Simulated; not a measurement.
The structure below was handed to an optimiser as a first guess. Ge2H6O2 (intended: SMILES [OH][GeH]([OH])[GeH3]), torsions set: H5-O1-Ge2-Ge4 = 120 deg, Ge4-Ge2-O3-H7 = 120 deg, O1-Ge2-Ge4-H8 = -120 deg.

```xyz
10

O     -1.1758    -0.5762    -1.5213
Ge    -0.4972     0.4938    -0.2588
O      0.4432     1.8056    -1.0300
Ge     0.9369    -0.7777     1.1746
H     -2.1558    -0.5260    -1.3888
H     -1.6506     1.1056     0.5768
H      0.3651     1.6288    -2.0012
H      0.4003    -0.7131     2.6273
H      2.3697    -0.1886     1.1240
H      0.9641    -2.2521     0.6974
```
Charge 0, spin multiplicity 1.

### Question
Where does a relaxation with PBE0/def2-TZVP, restricted take it?

### Answer
After 31 energy evaluations the energy has fallen by 20.87 kJ/mol and the intended bonds are there. The end point (C1): minimum. The set torsions now read 177, 54, -56°.

Final geometry:
```xyz
10

O     -1.6673    -0.6331    -0.8796
Ge    -0.5656     0.5778    -0.1726
O      0.2351     1.4730    -1.4903
Ge     0.9863    -0.7341     1.1539
H     -2.3664    -0.2332    -1.4034
H     -1.3604     1.6836     0.5463
H      0.7663     0.9027    -2.0515
H      0.2235    -1.5946     2.1703
H      1.9461     0.2029     1.9028
H      1.8025    -1.6449     0.2240
```

Bonds are judged by distance (1.2 times the sum of covalent radii, 1.32 for bridging hydrogen, 1.5 where pieces are held stiffly; atoms across a flat four-ring of two O, N, S or halogen bridges, and doubly bridged s-block atoms, are not joined).
